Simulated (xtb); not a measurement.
Someone meant to run GFN2-xTB in xtb 6.7.1 on Cl2Hg, charge +1, doublet, geometry from GFN2-xTB (such geometries of metal compounds can be far from the true shape) (a state made from the parent by changing its charge; the spin is typed, not shown lowest), atoms displaced at random by about 0.06 Å a coordinate.

The xtb input:
```
$ xtb mol.xyz --gfn 2 --chrg 1 --uhf 1 --hess --json

# file mol.xyz
3

Hg     0.01960069     0.00579671    -0.03248370
Cl    -0.03707974    -0.09952014    -2.33600965
Cl    -0.01448685     0.06980929     2.43428912
```

It wrote (shortened):

```
   ID    Z sym.   atoms
    1   80 Hg     1
    2   17 Cl     2, 3

           -------------------------------------------------
          |                Calculation Setup                |
           -------------------------------------------------

           -------------------------------------------------
          |                 G F N 2 - x T B                 |
           -------------------------------------------------

          ...................................................
          :                      SETUP                      :
          :.................................................:
          :  # basis functions                  24          :
          :  # atomic orbitals                  22          :
          :  # shells                            8          :
          :  # electrons                        15          :
          :  max. iterations                   250          :
          :  Hamiltonian                  GFN2-xTB          :
          :  restarted?                      false          :
          :  GBSA solvation                  false          :
          :  PC potential                    false          :
          :  electronic temp.          300.0000000     K    :
          :  accuracy                    1.0000000          :
          :  -> integral cutoff          0.2500000E+02      :
          :  -> integral neglect         0.1000000E-07      :
          :  -> SCF convergence          0.1000000E-05 Eh   :
          :  -> wf. convergence          0.1000000E-03 e    :
          :  Broyden damping             0.4000000          :
          :  net charge                          1          :
          :  unpaired electrons                  1          :
          ...................................................

 iter      E             dE          RMSdq      gap      omega  full diag
   1     -9.3210712 -0.932107E+01  0.219E+01    2.65       0.0  T
   2     -9.2032110  0.117860E+00  0.151E+01    3.10       1.0  T
   3     -8.8800357  0.323175E+00  0.140E+01    1.85       1.0  T
   4     -9.2177924 -0.337757E+00  0.873E+00    3.00       1.0  T
   5     -9.2858718 -0.680794E-01  0.666E+00    3.38       1.0  T
   6     -9.3660275 -0.801556E-01  0.288E+00    3.71       1.0  T
   7     -9.3195676  0.464599E-01  0.425E+00    3.64       1.0  T
   8     -9.3198710 -0.303416E-03  0.448E+00    3.44       1.0  T
   9     -9.3586573 -0.387863E-01  0.227E+00    3.63       1.0  T
[...]
         :: total energy              -9.371559299948 Eh    ::
[...]
       1     35.07    -1.64564 ( 19.49%)    -1.16105 ( 80.51%)    -1.25552
       2    141.37    -0.83043 ( 98.46%)    -0.74852 (  1.54%)    -0.82916
       3    210.20    -0.60880 ( 99.68%)    -0.63104 (  0.32%)    -0.60887
   ------------------------------------------------------------------------

   temp. (K)  partition function   enthalpy   heat capacity  entropy
                                   cal/mol     cal/K/mol   cal/K/mol   J/K/mol
 298.15  VIB   20.4                 1298.922      4.907      9.034
         ROT  0.115E+05              888.752      2.981     21.562
         INT  0.234E+06             2187.674      7.888     30.596
         TR   0.433E+28             1481.254      4.968     42.676
         TOT                        3668.9283    12.8559    73.2722   306.5711

       T/K    H(0)-H(T)+PV         H(T)/Eh          T*S/Eh         G(T)/Eh
   ------------------------------------------------------------------------
    298.15    0.584681E-02    0.672765E-02    0.348140E-01   -0.280864E-01
   ------------------------------------------------------------------------

         :::::::::::::::::::::::::::::::::::::::::::::::::::::
         ::                  THERMODYNAMIC                  ::
         :::::::::::::::::::::::::::::::::::::::::::::::::::::
         :: total free energy          -9.399645657727 Eh   ::
         ::.................................................::
         :: total energy               -9.371559300229 Eh   ::
         :: zero point energy           0.000880842775 Eh   ::
         :: G(RRHO) w/o ZPVE           -0.028967200273 Eh   ::
         :: G(RRHO) contrib.           -0.028086357497 Eh   ::
         :::::::::::::::::::::::::::::::::::::::::::::::::::::

           -------------------------------------------------
          | TOTAL ENERGY               -9.371559300229 Eh   |
          | TOTAL ENTHALPY             -9.364831648102 Eh   |
          | TOTAL FREE ENERGY          -9.399645657727 Eh   |
          | GRADIENT NORM               0.010501710587 Eh/α |
          | HOMO-LUMO GAP               3.639663933160 eV   |
           -------------------------------------------------
########################################################################
[WARNING] Runtime exception occurred
-1- hessian_numhess: Hessian on incompletely optimized geometry!
########################################################################

normal termination of xtb
```

Find the mistake and give the fix.

--hess was run on a geometry that wasn't optimised. The run ends without an error, but with the wrong result: -9.37156 Eh against -9.37226 Eh for the correct input (0.442 kcal/mol). Signs: gap 3.64 eV in place of 3.45 eV; gradient norm 0.011 Eh/bohr in place of 0.000 Eh/bohr. Mend: use --ohess.
```diff
-$ xtb mol.xyz --gfn 2 --chrg 1 --uhf 1 --hess --json
+$ xtb mol.xyz --gfn 2 --chrg 1 --uhf 1 --ohess --json
```
